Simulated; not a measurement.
A nudged elastic band was laid between two geometries of C$_{2}$H$_{4}$SSi (8 atoms, charge 0, multiplicity 1).

Level of theory: RKS PBE-D4/def2-SVP.

```json
{"movable images": "7", "climbing image": "yes", "spring": "5.0 eV/Å²", "optimiser": "quadratic models (default)", "start path": "IDPP", "force threshold": "0.05 eV/Å", "iteration limit": "60", "end points": "relaxed"}
```

Initial state:

```xyz
8
Properties=species:S:1:pos:R:3
C 2.099 1.140 0.089
C 1.396 0.187 0.415
S 0.476 -1.153 0.900
Si -1.367 -0.608 -0.142
H 2.717 1.978 -0.199
H -1.877 0.708 0.368
H -1.121 -0.535 -1.620
H -2.323 -1.718 0.188
```

Final state:

```xyz
8
Properties=species:S:1:pos:R:3
C 2.320 -0.453 -0.294
C 1.417 0.032 0.383
S 0.206 0.717 1.354
Si -1.481 0.217 0.056
H 3.115 -0.879 -0.888
H -2.683 0.760 0.774
H -1.313 0.877 -1.281
H -1.581 -1.272 -0.105
```

(1) Which bonds break or form, and what moves?

(2) Give the energies along the band, and the barrier.

(3) What is the geometry of the highest image?

(4) What are the harmonic wavenumbers there?

Results:

(1) No bond is made or broken. The dihedral C2–S3–Si4–H7 goes from 61 to -61°. The two ends are copies of one structure, up to a mirror image or an exchange of like atoms.

(2) It converged. The highest image is number 4 of 0 to 8, 2.0 kcal/mol above the ends, which have the same energy within 2 meV. A vibrational analysis at the climbing image gives one clearly imaginary mode, 136i cm⁻¹: a first-order saddle point.

| image | path coordinate (Å) | energy (kcal/mol) | dihedral C2–S3–Si4–H7 (°) |
| --- | --- | --- | --- |
| 0 | 0.00 | 0.0 | 61 |
| 1 | 0.48 | 0.3 | 48 |
| 2 | 0.97 | 0.9 | 33 |
| 3 | 1.45 | 1.7 | 17 |
| 4 | 1.93 | 2.0 | 0 |
| 5 | 2.42 | 1.7 | -17 |
| 6 | 2.91 | 0.9 | -33 |
| 7 | 3.39 | 0.3 | -48 |
| 8 | 3.88 | 0.0 | -61 |

(3) 
```xyz
8
Properties=species:S:1:pos:R:3:forces:R:3
C 2.414 0.307 -0.295 -0.01 0.01 -0.02
C 1.433 0.051 0.398 -0.01 -0.01 0.03
S 0.158 -0.317 1.452 0.02 0.00 -0.01
Si -1.541 -0.167 0.060 0.02 0.00 0.01
H 3.265 0.535 -0.920 0.01 0.00 0.01
H -2.486 0.886 0.568 -0.01 -0.01 -0.01
H -0.994 0.196 -1.285 -0.01 0.00 0.00
H -2.250 -1.491 0.023 -0.01 0.01 0.00
```

(4) 136i, 129, 342, 365, 470, 546, 582, 594, 665, 717, 869, 883, 919, 2091, 2165, 2178, 2211, 3407 cm⁻¹.

Time of the run: 3.9 min on 1 thread of Intel(R) Xeon(R) Processor @ 2.50GHz (Skylake/Cascade Lake), with other jobs on the host, peak memory 0.13 GiB.
